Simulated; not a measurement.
Values are calculated unless marked as measured or tabulated.
The seaborgium ion Sg+, 105 electrons, occupied as [Rn] 5f14 6d3 7s2. Code: a radial shooting solver on a logarithmic mesh with Libxc functionals. Model: scalar-relativistic Kohn-Sham, PBE, spin-polarised, spherical densities, finite nucleus; open shells are filled with parallel spins first (spin-orbit coupling, left out, can overturn this in heavy ions); Fermi nuclear charge, rms radius 5.97 fm (estimated from 0.836 A^(1/3) + 0.57 fm). Some entries of the table are withheld. Estimate them.

orbital,occ.,eigenvalue (eV),<r> (bohr),<r^2> (bohr^2)
1s down,1,-165709.7,0.01087,0.0001702
1s up,1,-165709.7,0.01087,0.0001702
2s up,1,-32853.81,0.04558,0.002493
2s down,1,-32853.75,0.04558,0.002493
2p up,3,-25611.48,0.04466,0.002455
2p down,3,-25611.42,0.04466,0.002455
3s up,1,-8667.315,0.1184,0.01609
3s down,1,-8667.299,0.1184,0.01609
3p up,3,-6717.057,0.1263,0.01853
3p down,3,-6717.040,0.1263,0.01853
3d up,5,-5388.878,0.1159,0.01569
3d down,5,-5388.839,0.1159,0.01569
4s up,1,-2397.378,0.2530,0.07227
4s down,1,-2397.329,0.2530,0.07227
4p up,3,-1764.544,0.2796,0.08872
4p down,3,-1764.500,0.2796,0.08872
4d up,5,-1258.364,0.2886,0.09568
4d down,5,-1258.311,0.2886,0.09568
4f up,7,-766.9061,0.2762,0.08818
4f down,7,-766.8571,0.2762,0.08818
5s up,1,-587.8981,0.5059,0.2861
5s down,1,-587.7768,0.5060,0.2862
5p up,3,-381.1643,0.5794,0.3767
5p down,3,-381.0640,0.5794,0.3767
5d up,5,-202.4046,0.6617,0.4966
5d down,5,-202.3088,0.6615,0.4962
6s up,1,-99.9307,1.082,1.307
6s down,1,-99.2830,1.077,1.295
6p up,3,-49.8926,1.370,2.109
6p down,3,-48.5842,1.360,2.079
5f up,7,-38.9529,0.8641,(1)
5f down,7,-38.6294,0.8586,(2)
7s up,1,-14.7951,2.759,8.529
7s down,1,-13.2724,2.837,9.053
6d up,3,-12.5608,2.141,5.329
6d down,0,-10.7805,2.185,5.614
7p up,0,-7.1612,3.918,17.30
7p down,0,-6.3573,4.123,19.20

Answer. 
(1) 5f up <r^2> (bohr^2): 0.8867
(2) 5f down <r^2> (bohr^2): 0.8733

Cost: the run behind this needed 0.5 s of wall time on one thread (processor not recorded).
